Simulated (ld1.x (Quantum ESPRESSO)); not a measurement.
## PBE ultrasoft dataset for Ta (Z = 73), scalar-relativistic all-electron reference.

| Item | Value |
| --- | --- |
| Element | tantalum (Ta) |
| Generator | ld1.x (Quantum ESPRESSO) 7.5 |
| Type | ultrasoft |
| Functional | PBE |
| Relativity | scalar-relativistic |
| Frozen core | [Kr] 4d10 |
| Valence charge | 27 |
| Reference configuration | 4f14 5s2 5p6 5d3 6s0.5 6p0 (charge +1.5) |
| Partial waves | 5s (bound): rcut 1.45, rcutus 1.85 bohr; 6s (bound): rcut 1.45, rcutus 1.85 bohr; 5p (bound): rcut 2.15, rcutus 2.35 bohr; 6p (bound, empty): rcut 2.15, rcutus 2.35 bohr; 5d (bound): rcut 1.85, rcutus 2.25 bohr; 5d channel at -0.6 Ry: rcut 1.85, rcutus 2.25 bohr; 4f (bound): rcut 0.85, rcutus 1.10 bohr; 4f channel at -2.05 Ry: rcut 0.85, rcutus 1.10 bohr |
| Local potential | all-electron potential smoothed inside 1.20 bohr (lloc = -1) |
| Core correction | Bessel-smoothed model core, default radius (core density twice the valence density) |
| Augmentation charge | PSQ, radius 0.65 bohr |

Problem. Does the generator finish with these settings?

Solution. No. ld1.x (Quantum ESPRESSO) 7.5 stopped with "find_q: too many iterations": no Bessel wave vectors were found that match the logarithmic derivative at the chosen radius.

Run time: the calculation behind this lasted 0.26 s of wall time on one thread (processor not recorded).
